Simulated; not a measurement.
A set of 12 reactions (ligand exchange), with CCSD(T)/CBS values in kJ/mol:

```tsv
reaction	ΔE
`[OH][SnH]([OH])[Cl]` + HBr → `[OH][SnH]([Cl])[Br]` + H₂O	-79.6
`OBBS` + H–F → `FBS` + `BO`	-143.3
`CC(F)[BH][AlH2]` + H–F → `F[BH][AlH2]` + `CCF`	-103.4
`OBBS` + CH₃NH₂ → `CNBS` + `BO`	-142.6
`OC(O)C[SiH3]` + `CNCS` → `CNCS[SiH3]` + `CC(O)O`	-74.1
`[Li][O]C` + `CNC` → `[Li][N](C)C` + CH₃OH	95.2
`F[SiH](F)[O][GeH3]` + NH₃ → `N[SiH](F)F` + `[OH][GeH3]`	69.9
`[SiH3]BO[SiH3]` + `B[Si](O)(F)Cl` → `B[Si](F)(Cl)O[SiH3]` + `OB[SiH3]`	-22.0
`C[SiH2]SSC` + H–F → `C[SiH2]F` + `CSS`	-68.2
`B[SiH2][CH2][AlH][CH3]` + `NBO` → `[CH3][AlH][O]BN` + `B[SiH2]C`	-132.6
`[CH3][Al]([F])[SH]` + CH₃NH₂ → `C[NH][Al]([CH3])[F]` + H₂S	23.4
`[CH3][Al]([F])[SH]` + H₂S → `[F][Al]([SH])[SH]` + CH₄	-109.8
```

Gas-phase electronic energies from the program, PBE0-D4/def2-TZVP geometries. CBS: MP2 limit from def2 TZ/QZ plus the TZ coupled-cluster correction, frozen cores. This one scheme is used for every species. DFT in def2-TZVPP. B3LYP here is the variant with VWN-RPA as its local correlation; programs differ in this. def2 core potentials past Kr. For Br, Ge, Li, Sn outer-core shells are correlated without core-valence functions, which leaves a few kJ/mol of doubt a bond. Scalar relativity is left out up to krypton. Each species was taken in one conformer, which may not be the lowest. Close contacts that the SMILES don't draw, and that count in the energies: Al···F 2.07 Å in `CC(F)[BH][AlH2]`.

Problem. Give the mean, mean absolute and largest difference (level minus CCSD(T)/CBS, kJ/mol) for: r2SCAN-D4, PBE0-D4, B3LYP-D4, ωB97X-V, ωB97M-V, B2PLYP, r2SCAN, PBE0, B3LYP, MP2/def2-TZVPP, SCS-MP2/def2-TZVPP, CCSD/def2-TZVPP, CCSD(T)/def2-TZVPP, SCS-MP2/def2-QZVPP. (An estimate is asked.)

Solution. The calculation gave: 
| level | mean | mean absolute | largest |
| --- | --- | --- | --- |
| r2SCAN-D4 | -1.6 | 2.9 | -7.9 |
| PBE0-D4 | 0.9 | 3.9 | 9.2 |
| B3LYP-D4 | -3.0 | 4.0 | -12.1 |
| ωB97X-V | -1.3 | 3.7 | -8.8 |
| ωB97M-V | -1.2 | 3.4 | -10.3 |
| B2PLYP | -4.7 | 6.5 | -16.8 |
| r2SCAN | -2.2 | 3.7 | -8.9 |
| PBE0 | -0.8 | 3.5 | -10.4 |
| B3LYP | -6.1 | 8.6 | -24.0 |
| MP2/def2-TZVPP | -1.8 | 2.9 | -8.8 |
| SCS-MP2/def2-TZVPP | -3.6 | 5.2 | -13.1 |
| CCSD/def2-TZVPP | -2.1 | 4.5 | -11.7 |
| CCSD(T)/def2-TZVPP | -0.7 | 2.9 | 8.0 |
| SCS-MP2/def2-QZVPP | -3.3 | 4.3 | -9.7 |

The largest T1 diagnostic in the set is 0.016, for `OBBS` (customary mark 0.02).

CCSD(T)/CBS is a level of theory with its own doubt, and the functionals carry their triple-zeta basis error, so these figures describe this set and don't rank the functionals.

Wall-clock times of runs on species here (2 to 15 atoms): PBE0-D4/def2-TZVPP single point (41 runs), 0.15 to 8.5 s each on 2 to 4 threads, plus one NVIDIA H100 GPU for one of the runs; B97M-V/def2-TZVPP single point (37 runs), 0.45 to 15 s each on 2 to 4 threads, plus one NVIDIA H100 GPU for one of the runs; MP2/def2-QZVPP single point (28 runs), 4.9 to 58 s each on 2 to 4 threads, plus one NVIDIA H100 GPU for one of the runs; PBE0-D4/def2-TZVP vibrational analysis (37 runs), 0.8 s to 3.6 min each on 2 to 4 threads, plus one NVIDIA H100 GPU for one of the runs. They ran on various AMD EPYC, Arm Neoverse and Intel Xeon processors (where recorded). Some hosts and some GPUs were shared with other jobs. The program was a development build.
